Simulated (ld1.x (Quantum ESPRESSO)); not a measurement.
**Pseudopotential generation for tungsten (W): PAW, PBE, fully relativistic.**

W, PAW, made with ld1.x (Quantum ESPRESSO) 7.5 (PBE, fully relativistic). Core [Xe] 4f14, reference 5d4 6s1.5 6p0 (charge +0.5). Waves: 6s (bound): rcut 1.80, rcutus 2.10 bohr; 6s channel at -0.3 Ry: rcut 1.80, rcutus 2.10 bohr; 6p (bound, empty): rcut 3.25, rcutus 3.55 bohr; 6p channel at 3.35 Ry: rcut 3.25, rcutus 3.55 bohr; 5d (bound): rcut 1.75, rcutus 2.35 bohr; 5d channel at 0.9 Ry: rcut 1.75, rcutus 2.35 bohr. Local part: all-electron potential smoothed inside 3.05 bohr (lloc = -1). Core correction: Bessel-smoothed model core inside 2.20 bohr. Augmentation charge: PSQ, inside the norm-conserving radii.

Open shells are filled in proportion to 2j + 1 (rel_dist='average').

All-electron outer shells of the reference configuration (PBE, scalar-relativistic, ld1.x):

```csv
shell,level (eV),outermost node (bohr),outermost maximum (bohr)
4f,-36.79,–,0.43
6s,-8.86,1.28,2.61
5d,-7.98,0.63,1.49
6p,-3.97,1.53,3.52
```

(1) Does this generation succeed?

Answers

(1) No. ld1.x (Quantum ESPRESSO) 7.5 stopped with "new_paw_hamiltonian: negative rho": the spherical valence density built from the smooth waves and the augmentation charge turned negative at some radius.

The run behind this lasted 0.21 s of wall time on one thread (processor not recorded).
